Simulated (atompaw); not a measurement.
Varying the PAW (atompaw) potential for As (Z = 33)

Base potential:

```json
{
  "Element": "As",
  "Generator": "atompaw 4.2.0.5",
  "Type": "PAW",
  "Functional": "PBE",
  "Relativity": "scalar-relativistic",
  "Frozen core": "[Ar]",
  "Valence charge": "15",
  "Reference configuration": "3d10 4s2 4p2.5 (charge +0.5)",
  "Partial waves": "4s (bound); 4s channel at -0.05 Ry; 4p (bound); 4p channel at 4.55 Ry; 3d (bound); 3d channel at -2.7 Ry",
  "Local potential": "bessel scheme, radius 1.60 bohr",
  "Core correction": "smooth core density matched at 1.25 bohr",
  "Augmentation charge": "besselshape compensation charge, radius 1.95 bohr; PAW radius 2.10 bohr; waves and projectors: bloechl"
}
```

All-electron outer shells of the reference configuration (PBE, scalar-relativistic, ld1.x):

| shell | level (eV) | outermost node (bohr) | outermost maximum (bohr) |
| --- | --- | --- | --- |
| 3p | -138.31 | 0.22 | 0.52 |
| 3d | -45.27 | – | 0.47 |
| 4s | -18.74 | 0.73 | 1.61 |
| 4p | -9.09 | 0.78 | 1.95 |

Cutoffs, loose and tight: the cutoffs (Ry, on a coarse ladder) from which the occupation-weighted sum of valence levels, in a spherical-Bessel basis at the reference potential, stays within 10 and 1 mRy of its value at 400 Ry. They see the waves, projectors and local potential, not the compensation charge or the core. A dash means not determined.

A true bound ghost makes a file unfit for plane-wave use even where its test errors are small: the radial tests pick states by their node count and pass the ghost by.

| change | outcome | cutoff, loose | cutoff, tight | bound ghosts |
| --- | --- | --- | --- | --- |
| base | generated | 50 Ry | 70 Ry | none |
| augmentation besselshape compensation charge, radius 1.30 bohr; PAW radius 2.10 bohr; waves and projectors: bloechl | generated | 50 Ry | 70 Ry | none |
| augmentation sinc compensation charge, radius 1.95 bohr; PAW radius 2.10 bohr; waves and projectors: bloechl | generated | 50 Ry | 70 Ry | none |
| waves 4s (bound): rc 2.10 bohr; 4s channel at -0.05 Ry: rc 2.10 bohr; 4p (bound): rc 2.10 bohr; 4p channel at 4.55 Ry: rc 2.10 bohr; 3d (bound): rc 0.75 bohr; 3d channel at -2.7 Ry: rc 0.75 bohr; augmentation besselshape compensation charge, radius 1.95 bohr; PAW radius 2.10 bohr; waves and projectors: custom polynom2 7 10 vanderbiltortho | failed: atompaw: The overlap operator has at least one negative eigenvalue! | – | – | – |
| functional LDA (PW92) | generated | 50 Ry | 70 Ry | none |
| reference 3d10 4s1.5 4p3.5 | generated | 50 Ry | 70 Ry | none |
| core [Ne], valence charge 23; reference 3s2 3p6 3d10 4s2 4p3; waves now 3s (bound); 4s (bound); 3p (bound); 4p (bound); 3d (bound); 3d channel at -1.4 Ry; local potential bessel scheme, radius 0.85 bohr; core correction smooth core density matched at 1.00 bohr; augmentation besselshape compensation charge, radius 0.95 bohr; PAW radius 1.20 bohr; waves and projectors: bloechl | failed: atompaw: terminating projector 1000 | – | – | – |
| wave 4s channel at -0.05 Ry becomes 4s channel at 3.62 Ry | generated | 50 Ry | 70 Ry | none |
| local potential bessel scheme, radius 0.98 bohr | generated | 70 Ry | 80 Ry | s |
| local potential troulliermartins scheme with l = 3 at 0 Ry, radius 1.60 bohr | generated | 70 Ry | 80 Ry | s |
| core correction smooth core density matched at 1.80 bohr | generated | 50 Ry | 70 Ry | none |

**Question.** What comes out with this change to the base: waves 4s (bound): rc 2.10 bohr; 4s channel at -0.05 Ry: rc 2.10 bohr; 4p (bound): rc 2.10 bohr; 4p channel at 4.55 Ry: rc 2.10 bohr; 3d (bound): rc 0.75 bohr; 3d channel at -2.7 Ry: rc 0.75 bohr; augmentation besselshape compensation charge, radius 1.95 bohr; PAW radius 2.10 bohr; waves and projectors: custom rrkj gramschmidtortho?

**Answer.** outcome: generated; cutoff, loose: 300 Ry; cutoff, tight: over 300 Ry; bound ghosts: none.

Timing: 12 timed runs behind this (2 unconverged or failed) lasted 6.6 to 23 s of wall time each (median 7.6 s), on one thread (processor not recorded).
